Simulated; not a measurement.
All-electron atom: U78+ in [Ne] 3s2 3p2.

Method: Dirac Kohn-Sham, exchange-only PBE, spin-unpolarised, spherical densities, finite nucleus; open shells fill j = l - 1/2 first; Fermi nuclear charge, rms radius 5.8571 fm; computed with a radial shooting solver on a logarithmic mesh with Libxc functionals.

Energy parts (hartree):
part                   energy
total             -19910.2071
kinetic            25832.2553
electron-nucleus  -47038.1589
Hartree             1509.0784
exchange            -213.3819

Orbitals (lengths in bohr, moments of r in powers of bohr; r(90%) holds 90 % of the orbital's charge):
1s1/2: occ. 2; eigenvalue (hartree) -4523.837; r(90%) 0.0253
2s1/2: occ. 2; eigenvalue (hartree) -1055.890; r(90%) 0.0884
2p1/2: occ. 2; eigenvalue (hartree) -1031.926; r(90%) 0.0764
2p3/2: occ. 4; eigenvalue (hartree) -887.9834; r(90%) 0.0894
3s1/2: occ. 2; eigenvalue (hartree) -426.3843; r(90%) 0.201
3p1/2: occ. 2; eigenvalue (hartree) -417.6300; r(90%) 0.192
3p3/2: occ. 0; eigenvalue (hartree) -378.3865; r(90%) 0.212

The highest occupied level is 3p1/2 at -11364.3 eV. For comparison, the ionisation energy in NIST's Atomic Spectra Database is 11410 eV (theoretical). In exact Kohn-Sham theory the highest level is minus the ionisation energy; the functional's error, spin-orbit coupling or QED terms that a run lacks, the filling of open shells and the uncertainty of a tabulated value can all part the two. The electron density at the nucleus is 6.117e+06 e/bohr^3.

Beside tabulated values, note that spin-unpolarised runs miss the spin-polarisation part of the exchange energy of open shells.

Time and hardware: the calculation behind this took 0.05 s of wall time on one thread (processor not recorded).
